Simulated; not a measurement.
Species: KCl, net charge 0, singlet state. 
Structure (B3LYP-D3(BJ)/def2-TZVP minimum search):
```xyz
2

K      0.0000     0.0000    -1.2757
Cl     0.0000     0.0000     1.4258
```

Parts of the frozen-core correlation energy in def2-SVP (hartree). Frozen orbitals: 14; correlated occupied orbitals by spin: 4 and 4; virtual: 24 and 24. Spin-orbit coupling is left out. No relativistic terms.

```tsv
term	value
reference (HF)	-1058.50973
MP2 opposite-spin	…
MP2 same-spin	…
CCSD correlation	…
(T)	-0.00180
CCSDT minus CCSD(T)	-0.00018
CCSDT(Q) minus CCSD(T)	-0.00038
T1 diagnostic	0.008
largest doubles amplitude	0.038
```

Task: Fill in the missing entries.

Result: 
- MP2 opposite-spin, value: -0.09947
- MP2 same-spin, value: -0.03652
- CCSD correlation, value: -0.14791
